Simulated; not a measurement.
Computed with an electronic-structure code on PBE0-D4/def2-TZVP structures; ΔE is electronic, products minus reactants. CBS: MP2 limit from def2 TZ/QZ plus the TZ coupled-cluster correction, frozen cores. This one scheme is used for every species. DFT in def2-TZVPP. HSE06 is defined as in plane-wave codes. Scalar relativity is left out up to krypton. Each species was taken in one conformer, which may not be the lowest.

`[AlH2][SiH2][ZnH]` + `CSC` → `[AlH2][SiH3]` + `CS[CH2][ZnH]`  (formal exchange of groups at the Si–Zn bond)

`[AlH2][SiH2][ZnH]`:

```xyz
8

Al    0.096   -1.832   -0.096
Si   -0.528    0.478   -0.531
Zn    0.609    2.001    0.899
H     1.360   -2.474   -0.816
H    -0.685   -2.691    0.990
H    -1.998    0.676   -0.342
H    -0.214    0.853   -1.944
H     1.360    2.988    1.840
```

`CSC`:

```xyz
9

C     0.034    0.572    1.244
S    -1.078    0.455   -0.161
C    -0.071   -0.557   -1.249
H     0.243   -0.413    1.665
H    -0.466    1.177    2.001
H     0.970    1.061    0.968
H     0.140   -1.530   -0.802
H    -0.640   -0.709   -2.166
H     0.867   -0.056   -1.499
```

`[AlH2][SiH3]`:

Z-matrix (Å, degrees):
```
Si
Al 1 2.457
H 1 1.490 2 113.4
H 1 1.492 2 110.7 3 -121.0
H 1 1.492 2 110.6 3 120.9
H 2 1.589 1 121.5 3 0.3
H 2 1.589 1 119.5 3 -179.7
```

`CS[CH2][ZnH]`:

Cartesian coordinates in Å:
```
C -0.186 -1.542 -0.234
S 0.658 -0.657 1.080
C 0.879 0.956 0.292
Zn -0.889 1.747 0.028
H 0.435 -1.602 -1.130
H -0.378 -2.553 0.127
H -1.145 -1.080 -0.490
H 1.434 1.558 1.018
H 1.511 0.861 -0.594
H -2.318 2.312 -0.096
```

CCSD(T)/CBS gives +0.57 eV.

(1) Another level gave +0.58 eV. Which?
A. BLYP/def2-TZVPP
B. MP2/def2-TZVPP
C. CCSD/def2-TZVPP
D. HSE06-D4/def2-TZVPP

Largest T1 diagnostic among the species: 0.015.

Results:

(1) C. CCSD/def2-TZVPP 0.58, BLYP 0.63, MP2/def2-TZVPP 0.51, HSE06-D4 0.68 eV.

Leaving LDA and LC-ωPBE aside and taking each functional with its dispersion term where it has one, the values, not all of them listed here, spread over 0.11 eV, from CAM-B3LYP-D4 to HSE06-D4. LDA lies −0.07 eV from PBE without D4. In def2-TZVPP, CCSD(T) changes the Hartree–Fock value by −0.10 eV (the triples alone add −0.01 eV) and MP2 changes it by −0.15 eV.

CCSD(T)/CBS has its own doubt, a few kJ/mol, so smaller differences from it don't rank the levels.

Wall times of runs on species here (7 to 10 atoms): LC-wPBE/def2-TZVPP single point (3 runs), 1.8 to 2.9 s each on 2 to 4 threads; PBE0-D4/def2-TZVPP single point (4 runs), 1.7 to 3 s each on 2 to 4 threads; CAM-B3LYP-D4/def2-TZVPP single point (4 runs), 2 to 3.8 s each on 2 to 4 threads; PBE0-D4/def2-TZVP relaxation (4 runs), 5.5 to 25 s each on 2 to 4 threads; CCSD(T)/def2-TZVPP single point (2 runs), 9 to 27 s each on 2 threads; PBE0-D4/def2-TZVP vibrational analysis (4 runs), 44 to 93 s each on 2 to 4 threads. They ran on Arm Neoverse V2 or virtual AMD Turin (where recorded). Some hosts were shared, so the times are rough. The program was a development build.
